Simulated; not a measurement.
The numbers below are computed, except where a source is named.
He+, configuration 2s1 (not the ground configuration).

Code: a radial shooting solver on a logarithmic mesh with Libxc functionals. Model: non-relativistic Kohn-Sham, BP86, spin-unpolarised, spherical densities, point nucleus; without spin polarisation the odd electron is poorly described.

Energy parts (hartree):
part                    energy
total                 -0.50735
kinetic                0.49462
electron-nucleus      -0.99504
Hartree                0.15239
exchange-correlation  -0.15932

Orbitals (lengths in bohr, moments of r in powers of bohr; <r^-3> diverges for s and p1/2; r(max) is where P^2 peaks):
orbital  occ.  eigenvalue (hartree)  <r^-3>   <1/r>  r(max)
2s          1              -0.39429       -  0.4975   2.572

The highest occupied level is 2s at -10.729 eV. Summed over all electrons, <r^2> = 10.18 bohr^2, which gives a Langevin (diamagnetic) susceptibility term of -8.07 x 10^-6 cm^3/mol. The density falls to 0.001 e/bohr^3 at r = 3.94 bohr. The electron density at the nucleus is 0.3199 e/bohr^3.

The run behind this took 0.04 s of wall time on one thread (processor not recorded).
